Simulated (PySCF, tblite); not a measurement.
Isomers of C4H8O2SSi. Computed with GFN2-xTB (tblite): harmonic, unscaled wavenumbers at the GFN2-xTB geometry, gas phase. Errors from tens to a few hundred cm⁻¹ against measured bands are possible. Modes of hydrogen on silicon and sulfur can be 10 to 20 % off. One conformer each.

Electronic energies: PBE0/pcSseg-1 single points on the GFN2-xTB geometries (PySCF, gas phase).

```tsv
SMILES	electronic energy, lowest = 0 (kJ/mol)
C=C1[Si@@H](O)CC[S@]1=O	4.6
O=C1CO[C@@H](CS)[SiH2]1	67.8
C=CCOC(=S)O[SiH3]	0.0
```

**Question.** How do GFN2-xTB zero-point energies change the relative energies?

**Answer.** 
```tsv
SMILES	ZPE (kJ/mol)	of it from modes above 1550 cm⁻¹	electronic (kJ/mol)	with ZPE, lowest = 0 (kJ/mol)	lowest mode (cm⁻¹)	rings
C=CCOC(=S)O[SiH3]	285.2	142.6	0.0	0.0	35	0
C=C1[Si@@H](O)CC[S@]1=O	297.9	153.9	4.6	17.3	70	1
O=C1CO[C@@H](CS)[SiH2]1	286.8	140.6	67.8	69.3	44	1
```

The zero-point energies span 12.7 kJ/mol, from `C=CCOC(=S)O[SiH3]` to `C=C1[Si@@H](O)CC[S@]1=O`. The order is unchanged.

**Question.** And how do the electronic energies of GFN2-xTB itself compare?

**Answer.** `C=CCOC(=S)O[SiH3]` 0.0; `C=C1[Si@@H](O)CC[S@]1=O` 100.4; `O=C1CO[C@@H](CS)[SiH2]1` 186.3 kJ/mol, lowest = 0. Against the energies above, taken from the same isomer `C=CCOC(=S)O[SiH3]`, the largest difference is 118.5 kJ/mol.

**Question.** What do entropy and thermal enthalpy add at 298.15 K and 1 bar (rigid rotor, harmonic oscillator, one conformer each)?

**Answer.** 
```tsv
SMILES	point group	symmetry number	S (J/(mol K))	H − H(0) (kJ/mol)	ZPE + H − H(0) − TS (kJ/mol)
C=CCOC(=S)O[SiH3]	C1	1	438.0	30.35	185.0
C=C1[Si@@H](O)CC[S@]1=O	C1	1	397.0	27.75	207.3
O=C1CO[C@@H](CS)[SiH2]1	C1	1	402.1	27.60	194.5
```

Wall time of the runs with 16 atoms in the input: PBE0/pcSseg-1 NMR shielding in PySCF (3 runs), 25 to 67 s each. They ran on one thread of Arm Neoverse V2 or Intel Xeon at 2.7 GHz. The hosts were shared, so the times are rough.
